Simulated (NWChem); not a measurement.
```csv
,SMILES,formula,geometry optimised at
A,C(Cl)(Br)Br,CHBr2Cl,PBE0/def2-SVP
B,C#C[SiH3],C2H4Si,PBE0/def2-SVP
C,c1occn1,C3H3NO,PBE0/def2-SVP
D,FB(F)B(F)F,B2F4,PBE0/def2-SVP
```

Q: Rank by dipole moment, lowest first, as NWChem gives it at B3LYP/STO-3G. Flexible species stand in one conformer each, which need not be the lowest.

A: D (0.00 D), B (0.44 D), A (1.38 D), C (1.70 D)
